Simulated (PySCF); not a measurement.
HF$_{2}$ (SMILES F.[F-]), charge -1, singlet, geometry from GFN2-xTB (in this run its highest filled SCF level lies above zero, so its values depend strongly on the basis, on diffuse functions most of all); PySCF with TPSS/def2-SVP.

Here is a job for PySCF.
```python
from pyscf import gto, scf, dft

mol = gto.Mole()
mol.atom = '''
    F    -0.000000   -0.000000   -1.140698
    H     0.000000    0.000000    0.000000
    F     0.000000    0.000000    1.140698
'''
mol.basis = 'def2-svp'
mol.charge = -1
mol.spin = 0
mol.verbose = 4
mol.build()

mf = dft.RKS(mol)
mf.xc = 'tpss'
mf.grids.level = 4
mf.kernel()
mf.analyze()
```

What the program printed (banner, timings and long lists left out):

```
PySCF version 2.14.0

[INPUT] verbose = 4
[INPUT] num. atoms = 3
[INPUT] num. electrons = 20
[INPUT] charge = -1
[INPUT] spin (= nelec alpha-beta = 2S) = 0
[INPUT] symmetry False subgroup None
[INPUT] Mole.unit = angstrom
[INPUT] Symbol           X                Y                Z      unit          X                Y                Z       unit  Magmom
[INPUT]  1 F      0.000000000000   0.000000000000  -1.140698000000 AA    0.000000000000   0.000000000000  -2.155606810839 Bohr   0.0
[INPUT]  2 H      0.000000000000   0.000000000000   0.000000000000 AA    0.000000000000   0.000000000000   0.000000000000 Bohr   0.0
[INPUT]  3 F      0.000000000000   0.000000000000   1.140698000000 AA    0.000000000000   0.000000000000   2.155606810839 Bohr   0.0

nuclear repulsion = 27.1385299516787
number of shells = 15
number of NR pGTOs = 55
number of NR cGTOs = 33
basis = def2-svp
ecp = {}

******** <class 'pyscf.dft.rks.RKS'> ********
method = RKS
initial guess = minao
damping factor = 0
level_shift factor = 0
DIIS = <class 'pyscf.scf.diis.CDIIS'>
diis_start_cycle = 1
diis_space = 8
diis_damp = 0
SCF conv_tol = 1e-09
SCF conv_tol_grad = None
SCF max_cycles = 50
direct_scf = True
direct_scf_tol = 1e-13
XC library pyscf.dft.libxc version 7.1.2
    S. Lehtola, C. Steigemann, M. J. T. Oliveira, and M. A. L. Marques,  SoftwareX 7, 1–5 (2018)
XC functionals = tpss
    J. Tao, J. P. Perdew, V. N. Staroverov, and G. E. Scuseria,  Phys. Rev. Lett. 91, 146401 (2003)
    J. P. Perdew, J. Tao, V. N. Staroverov, and G. E. Scuseria,  J. Chem. Phys. 120, 6898 (2004)
    J. Tao, J. P. Perdew, V. N. Staroverov, and G. E. Scuseria,  Phys. Rev. Lett. 91, 146401 (2003)
    J. P. Perdew, J. Tao, V. N. Staroverov, and G. E. Scuseria,  J. Chem. Phys. 120, 6898 (2004)
radial grids:
    Treutler-Ahlrichs [JCP 102, 346 (1995); DOI:10.1063/1.469408] (M4) radial grids

becke partition: Becke, JCP 88, 2547 (1988); DOI:10.1063/1.454033
pruning grids: <function nwchem_prune>
grids dens level: 4
symmetrized grids: False
atomic radii adjust function: <function treutler_atomic_radii_adjust>
small_rho_cutoff = 0
Set gradient conv threshold to 3.16228e-05
Initial guess from minao.
tot grids = 73384
init E= -199.957148258147
  HOMO = -0.436997116242377  LUMO = 0.100676839157242  gap/eV = 14.63085
cycle= 1 E= -199.998273092838  delta_E= -0.0411  |g|= 0.999  |ddm|= 1.11
  HOMO = 0.21353001917018  LUMO = 0.483802283342386  gap/eV = 7.35448
cycle= 2 E= -199.883510109483  delta_E= 0.115  |g|= 1.34  |ddm|= 1.21
  HOMO = 0.0504598361844015  LUMO = 0.44466420736086  gap/eV = 10.72685
cycle= 3 E= -200.149638437706  delta_E= -0.266  |g|= 0.00714  |ddm|= 0.69
  HOMO = 0.0489310153386601  LUMO = 0.443061981313618  gap/eV = 10.72485
cycle= 4 E= -200.149649361955  delta_E= -1.09e-05  |g|= 0.0017  |ddm|= 0.00766
  HOMO = 0.0490219758716158  LUMO = 0.443268268515651  gap/eV = 10.72799
cycle= 5 E= -200.149649942698  delta_E= -5.81e-07  |g|= 0.000285  |ddm|= 0.00133
  HOMO = 0.0489909263028995  LUMO = 0.443230678151273  gap/eV = 10.72781
cycle= 6 E= -200.149649954085  delta_E= -1.14e-08  |g|= 2.4e-05  |ddm|= 0.000158
  HOMO = 0.048988497447371  LUMO = 0.443229867303066  gap/eV = 10.72785
cycle= 7 E= -200.149649954171  delta_E= -8.63e-11  |g|= 2.65e-07  |ddm|= 1.19e-05
  HOMO = 0.0489884255448287  LUMO = 0.443229858741112  gap/eV = 10.72786
Extra cycle  E= -200.149649954171  delta_E= -1.14e-13  |g|= 3.03e-07  |ddm|= 2.69e-07
converged SCF energy = -200.149649954171
**** SCF Summaries ****
Total Energy =                        -200.149649954171082
Nuclear Repulsion Energy =              27.138529951678713
One-electron Energy =                 -341.278623723336750
Two-electron Energy =                  113.990443817486948
Two-electron Coulomb Energy =          135.681616446741828
DFT Exchange-Correlation Energy =      -21.691172629254883
HOMO-LUMO gap [eV] =                    10.727855823782097
**** MO energy ****
MO #1   energy= -23.9985744076345  occ= 2
MO #2   energy= -23.998386811003   occ= 2
MO #3   energy= -0.689491686324477 occ= 2
MO #4   energy= -0.641058014533054 occ= 2
MO #5   energy= -0.112042844211659 occ= 2
MO #6   energy= 0.0287081915579813 occ= 2
MO #7   energy= 0.0287081915579937 occ= 2
MO #8   energy= 0.0436655200562948 occ= 2
MO #9   energy= 0.0489884255448283 occ= 2
MO #10  energy= 0.0489884255448287 occ= 2
MO #11  energy= 0.443229858741112  occ= 0
MO #12  energy= 0.822885965043064  occ= 0
MO #13  energy= 1.33581957305605   occ= 0
MO #14  energy= 1.33581957305606   occ= 0
MO #15  energy= 1.3838628872609    occ= 0
MO #16  energy= 1.44700631426993   occ= 0
MO #17  energy= 1.48651934401128   occ= 0
MO #18  energy= 1.48651934401129   occ= 0
 ** Mulliken pop on meta-lowdin orthogonal AOs  **
 ** Mulliken pop  **
pop of  0 F 1s            1.99997
pop of  0 F 2s            1.89818
pop of  0 F 3s            0.00378
pop of  0 F 2px           1.99580
pop of  0 F 2py           1.99580
pop of  0 F 2pz           1.76450
pop of  0 F 3px           0.00290
pop of  0 F 3py           0.00290
pop of  0 F 3pz           0.00090
pop of  0 F 3dxy          0.00000
pop of  0 F 3dyz          0.00016
pop of  0 F 3dz^2         0.00086
pop of  0 F 3dxz          0.00016
pop of  0 F 3dx2-y2       0.00000
pop of  1 H 1s            0.65086
pop of  1 H 2s            0.01018
pop of  1 H 2px           0.00228
pop of  1 H 2py           0.00228
pop of  1 H 2pz           0.00257
pop of  2 F 1s            1.99997
pop of  2 F 2s            1.89818
pop of  2 F 3s            0.00378
pop of  2 F 2px           1.99580
pop of  2 F 2py           1.99580
pop of  2 F 2pz           1.76450
pop of  2 F 3px           0.00290
pop of  2 F 3py           0.00290
pop of  2 F 3pz           0.00090
pop of  2 F 3dxy          0.00000
pop of  2 F 3dyz          0.00016
pop of  2 F 3dz^2         0.00086
pop of  2 F 3dxz          0.00016
pop of  2 F 3dx2-y2       0.00000
 ** Mulliken atomic charges  **
charge of    0F =     -0.66592
charge of    1H =      0.33184
charge of    2F =     -0.66592

WARN: System has nonzero charge -1; the dipole moment is origin-dependent.
Location of origin: [0. 0. 0.]

Dipole moment(X, Y, Z, Debye): -0.00000, -0.00000,  0.00000
```
